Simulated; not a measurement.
All-electron atom: Cn I in [Hg] 5f14 6p4 6d10 7s2 7p2 (a chosen configuration; the ground configuration is not known).

Method: Dirac Kohn-Sham, HCTH/407, spin-unpolarised, spherical densities, finite nucleus; open shells are shared between the two j in proportion to 2j + 1; Fermi nuclear charge, rms radius 6.07 fm (estimated from 0.836 A^(1/3) + 0.57 fm); computed with a radial shooting solver on a logarithmic mesh with Libxc functionals.

Energy parts (eV):
| part | energy |
|---|---|
| total | -1289030.03 |
| kinetic | 1838652.15 |
| electron-nucleus | -3567159.53 |
| Hartree | 459153.66 |
| exchange-correlation | -19676.31 |

Orbitals (lengths in bohr, moments of r in powers of bohr; r(90%) holds 90 % of the orbital's charge):
orbital      occ.  eigenvalue (eV)      <r^2>  r(90%)   <1/r>       <r^4>  small-component weight
1s1/2           2        -191302.0  0.0001412  0.0188   185.7   6.262e-08                2.06e-01
2s1/2           2        -38889.48   0.002002  0.0652   49.79   7.495e-06                5.08e-02
2p1/2           2        -37937.14   0.001285  0.0548   50.56   3.885e-06                5.15e-02
2p3/2           4        -27100.44   0.002432  0.0728   28.75  0.00001172                3.89e-02
3s1/2           2        -10425.56    0.01324   0.159   17.43   0.0002703                1.79e-02
3p1/2           2        -9947.795    0.01153   0.151   17.53   0.0002170                1.80e-02
3p3/2           4        -7328.353    0.01749   0.184   11.72   0.0004801                1.42e-02
3d3/2           4        -6566.272    0.01279   0.163   11.62   0.0002884                1.41e-02
3d5/2           6        -6117.820    0.01430   0.171   10.76   0.0003525                1.33e-02
4s1/2           2        -2982.270    0.05955   0.329   7.414    0.005077                6.96e-03
4p1/2           2        -2746.290    0.05763   0.326   7.354    0.004869                6.90e-03
4p3/2           4        -1999.784    0.08167   0.386   5.378    0.009634                5.44e-03
4d3/2           4        -1629.293    0.07745   0.383   5.213    0.009109                5.22e-03
4d5/2           6        -1508.487    0.08428   0.399   4.904     0.01073                4.92e-03
4f5/2           6        -1021.614    0.07211   0.381   4.693    0.008764                4.56e-03
4f7/2           8        -986.0456    0.07510   0.388   4.578    0.009456                4.44e-03
5s1/2           2        -779.7771     0.2303   0.638   3.425     0.07359                2.64e-03
5p1/2           2        -673.8042     0.2384   0.653   3.328     0.08004                2.54e-03
5p3/2           4        -459.8736     0.3345   0.773   2.561      0.1573                1.94e-03
5d3/2           4        -304.5684     0.3770   0.831   2.360      0.2076                1.70e-03
5d5/2           6        -274.1840     0.4107   0.867   2.232      0.2466                1.58e-03
5f5/2           6         -90.7635     0.5625    1.05   1.866      0.5224                1.16e-03
5f7/2           8         -84.3189     0.5892    1.07   1.819      0.5751                1.11e-03
6s1/2           2        -148.4724     0.9485    1.30   1.530       1.256                7.95e-04
6p1/2     1.33333        -109.8879      1.078    1.39   1.422       1.654                7.03e-04
6p3/2     2.66667         -64.0964      1.623    1.71   1.095       3.806                4.76e-04
6d3/2           4         -19.3179      2.688    2.27  0.8484       11.77                2.92e-04
6d5/2           6         -15.4074      3.092    2.44  0.7885       15.91                2.55e-04
7s1/2           2         -14.7549      5.639    3.24  0.5793       48.34                1.37e-04
7p1/2    0.666667          -6.4960      8.858    4.16  0.4655       133.9                8.72e-05
7p3/2     1.33333          -2.6508      20.36    6.55  0.3074       754.8                3.62e-05

The highest occupied level is 7p3/2 at -2.651 eV. Summed over all electrons, <r^2> = 98.31 bohr^2, which gives a Langevin (diamagnetic) susceptibility term of -77.9 x 10^-6 cm^3/mol. The density falls to 0.001 e/bohr^3 at r = 4.82 bohr.

Time and hardware: the run behind this took 0.23 s on one thread (processor not recorded).
